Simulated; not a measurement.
The terbium ion Tb+, configuration [Xe] 4f9 6s1.

Method: scalar-relativistic Kohn-Sham, LDA (Slater exchange, Perdew-Wang correlation), spin-polarised, spherical densities, finite nucleus; open shells are filled with parallel spins first (spin-orbit coupling, left out, can overturn this in heavy ions); Fermi nuclear charge, rms radius 5.06 fm; computed with a radial shooting solver on a logarithmic mesh with Libxc functionals.

Energy parts (eV):
part                      energy
total                 -318379.51
kinetic                342530.71
electron-nucleus      -777841.13
Hartree                123684.02
exchange-correlation    -6753.11

Orbitals (lengths in bohr, moments of r in powers of bohr; r(90%) holds 90 % of the orbital's charge):
\begin{tabular}{lrrrrrr}
orbital & occ. & eigenvalue (eV) & <r^2> & <1/r> & r(90%) & <r> \\ \hline
1s up & 1 & -51809.38 & 0.0006325 & 73.03 & 0.0389 & 0.02152 \\
1s down & 1 & -51809.37 & 0.0006325 & 73.03 & 0.0389 & 0.02152 \\
2s up & 1 & -8594.719 & 0.009902 & 16.96 & 0.142 & 0.09157 \\
2s down & 1 & -8594.636 & 0.009901 & 16.96 & 0.142 & 0.09156 \\
2p up & 3 & -7642.220 & 0.007992 & 15.80 & 0.132 & 0.08091 \\
2p down & 3 & -7642.158 & 0.007991 & 15.80 & 0.132 & 0.08091 \\
3s up & 1 & -1911.137 & 0.06565 & 6.227 & 0.351 & 0.2397 \\
3s down & 1 & -1909.220 & 0.06558 & 6.231 & 0.351 & 0.2396 \\
3p up & 3 & -1617.278 & 0.06584 & 5.849 & 0.357 & 0.2384 \\
3p down & 3 & -1615.377 & 0.06575 & 5.853 & 0.356 & 0.2382 \\
3d up & 5 & -1233.037 & 0.05517 & 5.551 & 0.338 & 0.2167 \\
3d down & 5 & -1231.552 & 0.05507 & 5.555 & 0.337 & 0.2165 \\
4s up & 1 & -384.4957 & 0.3315 & 2.629 & 0.779 & 0.5418 \\
4s down & 1 & -380.3462 & 0.3316 & 2.628 & 0.779 & 0.5419 \\
4p up & 3 & -287.6678 & 0.3750 & 2.413 & 0.835 & 0.5740 \\
4p down & 3 & -283.5641 & 0.3753 & 2.412 & 0.836 & 0.5742 \\
4d up & 5 & -154.6633 & 0.4521 & 2.125 & 0.939 & 0.6240 \\
4d down & 5 & -150.6406 & 0.4537 & 2.123 & 0.941 & 0.6248 \\
4f up & 7 & -10.9690 & 1.069 & 1.523 & 1.55 & 0.8856 \\
4f down & 2 & -7.5008 & 1.247 & 1.479 & 1.67 & 0.9374 \\
5s up & 1 & -54.9310 & 1.965 & 1.005 & 1.91 & 1.320 \\
5s down & 1 & -52.7974 & 2.005 & 0.9931 & 1.93 & 1.334 \\
5p up & 3 & -32.0528 & 2.783 & 0.8374 & 2.31 & 1.563 \\
5p down & 3 & -30.4040 & 2.855 & 0.8243 & 2.34 & 1.583 \\
5d up & 0 & -7.5839 & 9.075 & 0.4741 & 4.40 & 2.751 \\
5d down & 0 & -6.5914 & 9.673 & 0.4622 & 4.56 & 2.829 \\
6s up & 1 & -9.3523 & 15.16 & 0.3411 & 5.32 & 3.676 \\
6s down & 0 & -8.3959 & 16.04 & 0.3341 & 5.51 & 3.771 \\
6p up & 0 & -5.7976 & 24.45 & 0.2675 & 6.76 & 4.665 \\
6p down & 0 & -5.0576 & 27.51 & 0.2526 & 7.22 & 4.938 \\
\end{tabular}

The highest occupied level is 4f down at -7.501 eV. The configuration is held as typed, so some empty levels lie below it. The electron density at the nucleus is 7.173e+05 e/bohr^3 (large components only).

The run behind this took 0.38 s (wall time) on one thread (processor not recorded).
